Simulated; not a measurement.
Values are calculated unless marked as measured or tabulated.
Fl I, configuration [Rn] 5f14 6d10 7s2 7p2 (a chosen configuration; the ground configuration is not known). Level of theory: scalar-relativistic Kohn-Sham, r2SCAN, spin-polarised, spherical densities, finite nucleus; open shells are filled with parallel spins first (spin-orbit coupling, left out, can overturn this in heavy ions); meta-GGA in the generalised Kohn-Sham scheme; Fermi nuclear charge, rms radius 6.1 fm (estimated from 0.836 A^(1/3) + 0.57 fm) (a radial shooting solver on a logarithmic mesh with Libxc functionals).

Normalised radial functions P(r) = r R(r), r in bohr:

r           6d up  7s down    7p up
0.002216   0.0003   0.0811   0.0060
0.003051   0.0006   0.0818   0.0095
0.004236   0.0014   0.0747   0.0150
0.005833   0.0031   0.0567   0.0228
0.008097   0.0068   0.0238   0.0339
0.01115    0.0147  -0.0221   0.0472
0.01548    0.0310  -0.0748   0.0606
0.02132    0.0608  -0.1110   0.0666
0.02936    0.1098  -0.1009   0.0549
0.04075    0.1774  -0.0190   0.0142
0.05612    0.2337   0.1022  -0.0469
0.07791    0.2160   0.1564  -0.0890
0.1073     0.0571   0.0312  -0.0498
0.1478    -0.2008  -0.1778   0.0643
0.2051    -0.3186  -0.1531   0.1184
0.2825    -0.0516   0.1663  -0.0119
0.3921     0.3916   0.2626  -0.1672
0.54       0.3900  -0.1525  -0.0577
0.7436    -0.1888  -0.4303   0.2047
1.032     -0.7935  -0.0166   0.2274
1.422     -0.9051   0.6095  -0.0770
1.973     -0.6272   0.8088  -0.4375
2.718     -0.3046   0.5593  -0.5937
3.773     -0.1014   0.2298  -0.5161
5.195     -0.0226   0.0564  -0.3147
7.155     -0.0027   0.0073  -0.1280
9.932     -0.0001   0.0004  -0.0306

6d up: eigenvalue -17.661 eV, 3 radial nodes at r = 0.116, 0.293, 0.682 bohr, <r> = 1.55 bohr, 90 % of the charge inside 2.33 bohr. 7s down: eigenvalue -15.333 eV, 6 radial nodes at r = 0.00965, 0.0429, 0.112, 0.242, 0.490, 1.04 bohr, <r> = 2.13 bohr, 90 % of the charge inside 3.08 bohr. 7p up: eigenvalue -3.859 eV, 5 radial nodes at r = 0.0441, 0.125, 0.277, 0.579, 1.33 bohr, <r> = 3.50 bohr, 90 % of the charge inside 5.28 bohr.

The calculation behind this needed 0.33 s (wall time) on one thread (processor not recorded).
